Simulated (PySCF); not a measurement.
Order these species by their calculated properties.

Each SMILES stands for a single optimised conformer of the isolated species, non-relativistic unless stated; the electronic structure was computed with PySCF and density fitting.

Dipoles, sizes and rotational constants follow the conformer. The torsions of the flexible species, by atom-mapped SMILES:
- `[CH3:1][C:2]#[C:3][C@@H:4]1[CH2:5][CH2:6][C@H:7]1[CH2:8][CH3:9]`: C6–C7–C8–C9 175°
- `[CH2:1]=[CH:2][CH2:3][O:4][c:5]1[cH:6][cH:7][cH:8][cH:9][cH:10]1`: C1–C2–C3–O4 150°, C2–C3–O4–C5 72°, C3–O4–C5–C6 5°
- `[CH2:1]=[CH:2][CH:3]1[CH:4]=[CH:5][P:6]([C:7]([CH3:8])=[O:9])[CH:10]=[CH:11]1`: C1–C2–C3–C4 -120°, C5–P6–C7–C8 -50°

The conformers of `CC=[P@]1(CC)C=CCC1`, `CC/C=P/C1CCCC1`, `C#C[C@@]1(CF)C=C(Cl)OCC1` and `CC1=CCCP1C(C)C` aren't listed.

Question: Rank by HOMO–LUMO gap, highest first (PBE0/pcSseg-1 at GFN2-xTB geometries).
A. `CC=[P@]1(CC)C=CCC1`
B. `P1(C(C)=CCC1)C(C)C`
C. `C#C[C@@]1(CF)C=C(Cl)OCC1`
D. `ClC1(Cl)CC1`
E. `CC/C=P/C1CCCC1`
F. `[C@H]1(CC[C@H]1C#CC)CC`
G. `C=CCOC1=CC=CC=C1`
H. `n1nccn1C`

Answer: F (8.33 eV), D (8.21 eV), H (7.56 eV), C (6.92 eV), B (6.43 eV), G (6.20 eV), E (5.60 eV), A (4.25 eV).

Q: By how much do the two ends of that ranking differ?

A: By 4.08 eV, between `CC#C[C@@H]1CC[C@H]1CC` and `CC=[P@]1(CC)C=CCC1`.

Question: Rank by HOMO energy, highest first (PBE0/pcSseg-1 at GFN2-xTB geometries).
A. `ClC1(Cl)CC1`
B. `CC=[P@]1(CC)C=CCC1`
C. `c1cc(ccc1)OCC=C`
D. `[C-]#[N+]C#N`

Answer: B (-4.66 eV), C (-6.48 eV), A (-7.97 eV), D (-10.42 eV).

Question: Rank by dipole moment, highest first (PBE0/pcSseg-1 at GFN2-xTB geometries).
A. `Cn1ccnn1`
B. `C=CC1C=CP(C(C)=O)C=C1`
C. `C1C(Cl)(C1)Cl`
D. `CC#C[C@@H]1CC[C@H]1CC`
E. `C=CCOc1ccccc1`
F. `[C-]#[N+]C#N`

Answer: A (4.71 D), B (2.70 D), C (2.25 D), E (1.27 D), F (0.92 D), D (0.27 D).

Q: By how much do the two ends of that ranking differ?

A: By 4.44 D, between `Cn1ccnn1` and `CC#C[C@@H]1CC[C@H]1CC`.

Question: Rank by smallest rotational constant, highest first (GFN2-xTB).
A. `Cn1ccnn1`
B. `ClC1(Cl)CC1`
C. `[C-]#[N+]C#N`
D. `C=CC1C=CP(C=C1)C(C)=O`
E. `CC#C[C@@H]1CC[C@H]1CC`
F. `C=CCOc1ccccc1`

Answer: C (5.286 GHz), A (2.784 GHz), B (1.947 GHz), E (0.744 GHz), F (0.661 GHz), D (0.527 GHz).

Time and hardware: 10 timed runs behind this (PBE0/pcSseg-1 NMR shielding; inputs of 4 to 24 atoms) took 4 s to 2.8 min of wall time each (median 66 s), on one thread of Arm Neoverse V1 (where recorded). Some hosts were shared with other jobs, which can slow a run.
